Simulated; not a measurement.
Trial structure: [TiCl3(OSiH3)]+ (intended: bonds 3 Cl–Ti, 3 H–Si, 1 O–Si, 1 O–Ti), all coordinates scaled by 1.25.

```xyz
9

Ti    -1.1611     1.1505     0.8885
Cl    -0.9454     3.8047     1.0486
Cl    -0.6041     0.2284     3.3154
Cl    -3.7210     0.5696     0.4861
O      0.1120     0.2676    -0.5525
Si     1.3472    -1.2244    -1.1799
H      2.7409    -1.2634     0.0230
H      1.8949    -0.7694    -2.8721
H      0.3367    -2.7636    -1.1571
```
Charge +1, spin multiplicity 2.

Question: What does the optimisation end at, by PBE0/def2-TZVP, unrestricted?

Answer: After 26 energy evaluations the energy has fallen by 181.6 kcal/mol and it ends with the intended bonds, H3Si–O–TiCl3. Against the start: Newly counted as bonds: Si6–H7 (1.84 → 1.57 Å), Si6–H8 (1.84 → 1.48 Å), Si6–H9 (1.84 → 1.48 Å). The end point (Cs): minimum.

Final geometry:
```xyz
9

Ti    -1.0146     0.9577     0.9637
Cl    -0.3496     2.9798     0.8046
Cl    -0.8787     0.2440     2.9709
Cl    -2.9715     0.6680     0.1203
O      0.0176    -0.1374    -0.1680
Si     0.9938    -1.0595    -1.0961
H      2.2414    -0.6220    -0.2492
H      1.1682    -0.5232    -2.4614
H      0.7935    -2.5075    -0.8848
```

Another start of this set ends 3.86 kcal/mol lower at this level (same bonds; that end against this one: O–Ti 1.70 against 1.88 Å; Cl–Ti 2.13/2.27 against 2.13/2.15 Å; sorted bond angles differing by up to 39°, perhaps another electronic state; C1). At the end point <S²> = 0.76. The multiplicity was held at 2; other spin states were not compared, and one may lie lower. Bonds are judged by distance (1.2 times the sum of covalent radii, 1.32 for bridging hydrogen, 1.5 where pieces are held stiffly; atoms across a flat four-ring of two O, N, S or halogen bridges, and doubly bridged s-block atoms, are not joined).
